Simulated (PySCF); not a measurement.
Q: What does the PBE0-D3(BJ)/def2-SVP structure of `COC1[S][Ga]([CH3])([CH3])<-[S]=1` (GaMe2(S2COMe)) look like in three dimensions?

A: 
Z-matrix in Å and degrees, rows numbered from 1:
```
Ga
C   1  1.9640
H   2  1.0994  1  110.64
H   2  1.1013  1  110.63  3  -120.21
H   2  1.1011  1  110.60  3   120.28
C   1  1.9651  2  130.48  3   177.87
H   6  1.0995  1  110.54  2   178.00
H   6  1.1011  1  110.69  2    57.75
H   6  1.1012  1  110.71  2   -61.87
S   1  2.4145  2  110.52  3    35.39
C  10  1.7011  1   82.22  2  -105.96
O  11  1.3120 10  116.46  1  -178.67
C  12  1.4194 11  119.94 10   179.76
S  11  1.7038 10  121.23  1     1.23
H  13  1.0959 12  105.91 11  -179.69
H  13  1.1004 12  110.45 11   -60.05
H  13  1.1005 12  110.49 11    60.68
```

The C–O distances run from 1.312 Å (C11–O12) to 1.419 Å (O12–C13), a spread of 0.107 Å. Ga1 (gallium bonded to 2 C and 2 S) has angles from 75.3° to 130.5°. Of the pairs four or more bonds apart, S14···H16 is among the closest relative to their van der Waals radii: 2.85 Å, 95 % of the sum of Bondi's values. The Ga–S distances run from 2.415 Å (Ga1–S10) to 2.444 Å (Ga1–S14), a spread of 0.029 Å.

Level of theory: PySCF, PBE0-D3(BJ)/def2-SVP geometry optimisation, gas phase.

Point group: near Cs, missed by 0.15 Å at most; the miss may be what the optimiser left on a soft mode. Stationary, but not proved a minimum. One conformer, not necessarily the lowest (C2–Ga1–S10–C11 -106°, C2–Ga1–S14–C11 108°, Ga1–S10–C11–O12 -179°, S10–C11–O12–C13 180°, S10–C11–S14–Ga1 -1°).

The run took 5.3 min wall on Arm Neoverse N1, one thread, on a shared host, and the process peaked at 0.85 GiB of memory. That covers the optimisation of the geometry.
